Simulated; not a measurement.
**A barrier at the coupled-cluster level**

Start structure (CH7BO3, closed shell), relaxed at PBE0-D4/def2-TZVP:

```
12
angstrom
B -0.6836 -0.6566 -0.1216
C 0.6161 -0.8782 0.7242
O -1.5780 -1.6370 -0.4492
O -0.9882 0.6074 -0.5587
H 1.1953 2.9562 0.0961
O 1.2942 2.3838 -0.6668
H 0.3876 -0.7462 1.7877
H 1.3864 -0.1474 0.4703
H 1.0336 -1.8816 0.6102
H -1.3274 -2.5053 -0.1304
H -1.8095 0.6317 -1.0590
H 0.4736 1.8735 -0.7027
```

The step: CH₅BO₂ ([CH3][B]([OH])[OH]) + H₂O → BH₃O₃ ([OH][B]([OH])[OH]) + CH₄; bonds formed: B1–O6, C2–H5; bonds broken: B1–C2, H5–O6. Basis: def2-TZVPP and def2-QZVPP; cores frozen in the correlated methods. Extrapolation: Hartree–Fock as exp(−7.88 √X), correlation as X^−2.97. Energies below are by CCSD(T) at an estimated basis limit (MP2 extrapolated from triple and quadruple zeta, plus CCSD(T) − MP2 in triple zeta).

Task: What are the electronic barrier and the energy of the step, from the start structure to the end structure? (Judge from chemistry; the value comes from the calculation.)

Result: The calculation gives: Barrier 186.5 kJ/mol; step energy -104.0 kJ/mol (downhill); reverse barrier, their difference, 290.5 kJ/mol. Barrier and step energy count from the start structure, the reverse barrier from the end structure.

The saddle point: One imaginary mode of 1362i cm⁻¹.
```tsv
pair	start (Å)	saddle (Å)	end (Å)
B1–O6	3.67	1.60	1.37
C2–H5	3.93	1.41	1.09
B1–C2	1.57	1.83	3.45
H5–O6	0.96	1.20	3.12
```

Zero-point energy (harmonic, PBE0-D4): ZPE is 249.9 kJ/mol at the start and 239.1 kJ/mol at the saddle, so the barrier goes from 186.5 to 175.7 kJ/mol.

T1 diagnostic: at most 0.012.

The step is the kind of ligand exchange by which a precursor binds to a hydroxyl group, or is hydrolysed, in atomic layer deposition of oxides.

Labels in which every atom is bracketed show which atoms are joined, not bond orders.

For scale, one of the runs: CCSD(T)/def2-TZVPP, 253 basis functions, launched by `dft run in.yaml --threads 8 --pin off --events-out ev --progress --plain --max-ram 19148MiB`. Time: 96 s of wall clock on 8 CPU threads of an Arm Neoverse V2; the host was shared. Peak host memory: 6.1 GiB.
